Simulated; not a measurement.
Es IV, configuration [Rn] 5f10. All-electron calculation, scalar-relativistic Kohn-Sham, r2SCAN, spin-unpolarised, spherical densities, finite nucleus; meta-GGA in the generalised Kohn-Sham scheme; Fermi nuclear charge, rms radius 5.85 fm (estimated from 0.836 A^(1/3) + 0.57 fm). Program: a radial shooting solver on a logarithmic mesh with Libxc functionals.

Local quantities along the radius. ELF = 1/(1 + alpha^2) is the electron localisation function; alpha = (tau - tau_W)/tau_unif compares the Pauli kinetic energy density with that of the uniform gas. tau is taken from the large components.

| r (bohr) | ELF | alpha |
|---|---|---|
| 0.001054 | 1.000 | 0.02053 |
| 0.001417 | 0.999 | 0.02493 |
| 0.001889 | 0.999 | 0.03150 |
| 0.00252 | 0.998 | 0.04207 |
| 0.003388 | 0.996 | 0.06099 |
| 0.004519 | 0.991 | 0.09579 |
| 0.006075 | 0.972 | 0.1702 |
| 0.008103 | 0.900 | 0.3333 |
| 0.01089 | 0.668 | 0.7055 |
| 0.01453 | 0.389 | 1.254 |
| 0.01954 | 0.362 | 1.327 |
| 0.02606 | 0.585 | 0.8430 |
| 0.03475 | 0.744 | 0.5865 |
| 0.04672 | 0.644 | 0.7429 |
| 0.06232 | 0.370 | 1.305 |
| 0.08378 | 0.483 | 1.034 |
| 0.1117 | 0.701 | 0.6525 |
| 0.1502 | 0.472 | 1.057 |
| 0.2004 | 0.372 | 1.300 |
| 0.2694 | 0.702 | 0.6520 |
| 0.3593 | 0.554 | 0.8969 |
| 0.4793 | 0.307 | 1.503 |
| 0.6444 | 0.632 | 0.7625 |
| 0.8594 | 0.514 | 0.9726 |
| 1.155 | 0.445 | 1.116 |
| 1.541 | 0.550 | 0.9050 |
| 2.072 | 0.402 | 1.220 |
| 2.763 | 0.084 | 3.312 |
| 3.715 | 0.002 | 20.09 |
| 4.955 | 0.000 | 257.5 |

On this mesh the ELF has minima near r = 0.017, 0.073, 0.17, 0.48, 1.0 bohr, which separate the shells, and maxima near 0.035 (0.74), 0.11 (0.70), 0.27 (0.70), 0.64 (0.63), 1.5 (0.55).

Cost: the calculation behind this took 0.18 s of wall time on one thread (processor not recorded).
